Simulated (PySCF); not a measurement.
A species of formula C7H10 has this rotational fingerprint, computed with PBE0-D3(BJ)/def2-SVP geometry optimisation, gas phase (PySCF 2.14.0):

| Item | Value |
| --- | --- |
| Rotational constants | A = 9255, B = 1029, C = 981.6 MHz |
| Dipole components | \|μa\| = 0.08 D, \|μb\| = 0.04 D, \|μc\| = 0.12 D |
| Inertial defect | -30.97 u·Å² |
| κ | -0.99 |

Question: Which candidate fits, each taken in the one conformer that was computed?
A. `[CH2:1]=[CH:2][C:3](=[CH2:4])/[CH:5]=[CH:6]/[CH3:7]` with C1–C2–C3–C4 -156°, C2–C3–C5–C6 24°
B. `[CH2:1]=[CH:2][C:3]([CH:4]=[CH2:5])=[CH:6][CH3:7]` with C1–C2–C3–C4 10°, C2–C3–C4–C5 -139° (3-ethylidene-1,4-pentadiene)
C. `C=C1CC/C1=C/C`
D. `[CH2:1]=[C:2]1[CH:3]=[C:4]1[CH2:5][CH2:6][CH3:7]` with C3–C4–C5–C6 0°, C4–C5–C6–C7 180°
E. `[CH2:1]=[CH:2][CH:3]([CH:4]=[CH2:5])[CH:6]=[CH2:7]` with C1–C2–C3–C4 116°, C2–C3–C4–C5 132°, C2–C3–C6–C7 122°
F. `[CH2:1]=[CH:2]/[CH:3]=[CH:4]\[CH2:5][CH:6]=[CH2:7]` with C1–C2–C3–C4 180°, C3–C4–C5–C6 -114°, C4–C5–C6–C7 -116°

Answer: F. It is C=C/C=C\CC=C, a near-prolate asymmetric top, point group C1. The candidates at the same level (rigid rotor, commonest isotopes):

```
        SMILES  A (MHz)  B (MHz)  C (MHz)  μa (D)  μb (D)  μc (D)  Δ (u·Å²)  point group                        rotor
  C=CC(C=C)=CC     2845     2371     1339    0.67    0.12    0.01    -13.28           C1               asymmetric top
  C=C/C=C\CC=C     9255     1029    981.6    0.08    0.04    0.12    -30.97           C1  near-prolate asymmetric top
C=CC(=C)/C=C/C     3921     1775     1254    0.52    0.17    0.08    -10.58           C1               asymmetric top
   C=C1C=C1CCC     9638     1125     1026    2.63    0.78    0.00     -9.38           Cs  near-prolate asymmetric top
 C=C1CC/C1=C/C     4139     2239     1496    0.15    0.31    0.01    -10.03            –               asymmetric top
  C=CC(C=C)C=C     3062     2174     1389    0.07    0.02    0.02    -33.71           C1               asymmetric top
```

`C=CC(=C)/C=C/C` has B 72 % too high; `C=C1CC/C1=C/C` has B 118 % too high; `C=CC(C=C)C=C` has B 111 % too high; `C=CC(C=C)=CC` has B 130 % too high; `C=C1C=C1CCC` has B 9 % too high. No structure here is proved a minimum.

Timing: 6 timed runs behind this (PBE0-D3(BJ)/def2-SVP geometry optimisation; inputs of 17 atoms) took 39 to 71 s of wall time each (median 52 s), on one thread (processor not recorded).
